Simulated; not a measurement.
Reactions of C2H5BBrF (`BCC(F)Br`).

Program: an electronic-structure code. Geometries: PBE0-D4/def2-TZVP. ΔE: electronic, gas phase. CCSD(T)/CBS is the MP2 limit (def2-TZVPP, def2-QZVPP) plus CCSD(T) − MP2 in def2-TZVPP, frozen cores. This one scheme is used for every species. DFT in def2-TZVPP. For Br outer-core shells are correlated without core-valence functions, which leaves a few kJ/mol of doubt a bond. Scalar relativity is left out up to krypton. Each species was taken in one conformer, which may not be the lowest.

```json
{"reaction": "`BCC(F)Br` + `C#N` → `N#CC(F)Br` + `BC`", "PBE-D4 (kJ/mol)": "12", "HF/CBS(def2) (kJ/mol)": "26", "B2PLYP (kJ/mol)": "18", "CCSD(T)/CBS(def2) (kJ/mol)": "28"}
{"reaction": "`BCC(F)Br` + `CC(C)=O` → `BCC(C)=O` + `CC(F)Br`", "PBE-D4 (kJ/mol)": "-7", "HF/CBS(def2) (kJ/mol)": "-3", "B2PLYP (kJ/mol)": "-5", "CCSD(T)/CBS(def2) (kJ/mol)": "-5"}
{"reaction": "`BCC(F)Br` + `BNC` → `BN(B)C` + `CC(F)Br`", "PBE-D4 (kJ/mol)": "-90", "HF/CBS(def2) (kJ/mol)": "-101", "B2PLYP (kJ/mol)": "-97", "CCSD(T)/CBS(def2) (kJ/mol)": "-97"}
{"reaction": "`BCC(F)Br` + `CCO` → `BOCC` + `CC(F)Br`", "PBE-D4 (kJ/mol)": "-151", "HF/CBS(def2) (kJ/mol)": "-155", "B2PLYP (kJ/mol)": "-157", "CCSD(T)/CBS(def2) (kJ/mol)": "-151"}
{"reaction": "`BCC(F)Br` + `OCS` → `BSCO` + `CC(F)Br`", "PBE-D4 (kJ/mol)": "-124", "HF/CBS(def2) (kJ/mol)": "-98", "B2PLYP (kJ/mol)": "-116", "CCSD(T)/CBS(def2) (kJ/mol)": "-113"}
{"reaction": "`BCC(F)Br` + `CC(N)O` → `BNC(C)O` + `CC(F)Br`", "PBE-D4 (kJ/mol)": "-156", "HF/CBS(def2) (kJ/mol)": "-148", "B2PLYP (kJ/mol)": "-157", "CCSD(T)/CBS(def2) (kJ/mol)": "-153"}
{"reaction": "`BCC(F)Br` + SiH₄ → `BC[SiH3]` + `FCBr`", "PBE-D4 (kJ/mol)": "-38", "HF/CBS(def2) (kJ/mol)": "-30", "B2PLYP (kJ/mol)": "-35", "CCSD(T)/CBS(def2) (kJ/mol)": "-34"}
{"reaction": "`BCC(F)Br` + H–F → `FC(F)Br` + `BC`", "PBE-D4 (kJ/mol)": "19", "HF/CBS(def2) (kJ/mol)": "13", "B2PLYP (kJ/mol)": "22", "CCSD(T)/CBS(def2) (kJ/mol)": "39"}
```

Largest T1 diagnostic: 0.014, for `C#N`.

Wall-clock times of runs on species here (2 to 13 atoms): PBE-D4/def2-TZVPP single point (20 runs), 0.2 to 2.9 s each on 2 to 4 threads; CCSD(T)/def2-QZVPP single point (5 runs), 0.75 to 36 s each on 2 threads, plus one NVIDIA H100 GPU for 2 of the runs; MP2/def2-QZVPP single point (15 runs), 4.6 to 41 s each on 2 to 4 threads; PBE0-D4/def2-TZVP vibrational analysis (18 runs), 1.2 s to 2.3 min each on 2 to 4 threads. They ran on various AMD EPYC, Arm Neoverse and Intel Xeon processors (where recorded). Some hosts and some GPUs were shared, so the times are rough. The program was a development build.
